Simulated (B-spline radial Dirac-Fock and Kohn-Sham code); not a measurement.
**Scattering functions of Ho³⁺**

System: Ho³⁺, configuration [Xe] 4f9 5d1 (an excited configuration).

The computed values come from a radial atomic solver: relativistic Hartree-Fock (Dirac-Fock) wave functions, averaged over the configuration. f₀ is the Fourier transform of the spherical electron density, S the Waller-Hartree incoherent function, and s = sin θ/λ. The electron scattering factor follows from the Mott-Bethe formula f_e = 0.023934 Å⁻¹·(Z − f₀)/s².

| s (Å⁻¹) | f₀ | S | f_e (Å) |
| --- | --- | --- | --- |
| 0 | 64.000 | 0.000 | – |
| 0.05 | 63.348 | 0.691 | 34.964 |
| 0.1 | 61.512 | 2.496 | 13.135 |
| 0.15 | 58.799 | 4.856 | 8.723 |
| 0.2 | 55.581 | 7.329 | 6.833 |
| 0.25 | 52.186 | 9.725 | 5.673 |
| 0.3 | 48.849 | 12.005 | 4.827 |
| 0.35 | 45.708 | 14.168 | 4.160 |
| 0.4 | 42.820 | 16.200 | 3.617 |
| 0.45 | 40.192 | 18.082 | 3.168 |
| 0.5 | 37.804 | 19.808 | 2.795 |
| 0.6 | 33.620 | 22.848 | 2.219 |
| 0.7 | 30.055 | 25.506 | 1.805 |
| 0.8 | 26.992 | 27.926 | 1.496 |
| 0.9 | 24.385 | 30.172 | 1.259 |
| 1 | 22.206 | 32.271 | 1.072 |
| 1.1 | 20.414 | 34.239 | 0.921 |
| 1.2 | 18.953 | 36.086 | 0.799 |
| 1.4 | 16.757 | 39.401 | 0.614 |
| 1.6 | 15.125 | 42.179 | 0.485 |
| 1.8 | 13.722 | 44.449 | 0.394 |
| 2 | 12.399 | 46.312 | 0.327 |
| 2.5 | 9.390 | 49.826 | 0.221 |
| 3 | 7.183 | 52.394 | 0.159 |
| 3.5 | 5.850 | 54.386 | 0.119 |
| 4 | 5.082 | 55.967 | 0.093 |
| 5 | 4.137 | 58.286 | 0.060 |
| 6 | 3.325 | 59.841 | 0.042 |

f₀ starts at the number of electrons, 64, and has fallen to half at s ≈ 0.65 Å⁻¹. The sum of ⟨r²⟩ over the electrons is 35.98 bohr². For an ion f_e diverges as s goes to zero, because of the net charge.
